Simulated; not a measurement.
Candidate structures and what became of them. CH3F. Multiplicity 1 throughout.

The numbers are results of Hartree-Fock/def2-TZVP, restricted, not measurements.

```tsv
	start	first stationary point	final structure	point group	ΔE (kcal/mol)
A	square planar, trans F/H, H/H	minimum	same bonds, tetrahedral	C3v	0.0
B	square planar, trans F/H, H/H	minimum	same bonds, tetrahedral	C3v	0.0
C	seesaw, trans F/H	minimum	same bonds, tetrahedral	C3v	0.0
D	trigonal monopyramidal, F at the apex	minimum	same bonds, tetrahedral	C3v	0.0
E	square pyramidal with the centre at the apex	minimum	same bonds, tetrahedral	C3v	0.0
F	trigonal monopyramidal, H at the apex	minimum	same bonds, tetrahedral	C3v	0.0
G	tetrahedral	minimum	same bonds, tetrahedral	C3v	0.0
H	square pyramidal with the centre at the apex	minimum	same bonds, tetrahedral	C3v	0.0
I	seesaw, trans H/H	minimum	same bonds, tetrahedral	C3v	0.0
```

ΔE is the electronic energy of the final structure above the lowest one found. Bonds are judged by distance (1.2 times the sum of covalent radii, 1.32 for bridging hydrogen, 1.5 where pieces are held stiffly; atoms across a flat four-ring of two O, N, S or halogen bridges, and doubly bridged s-block atoms, are not joined). A few starts can't show that the lowest structure is among them.
A, B: The run left the plane of its flat start without a push: numerical noise or an electronic solution of lower symmetry broke it.
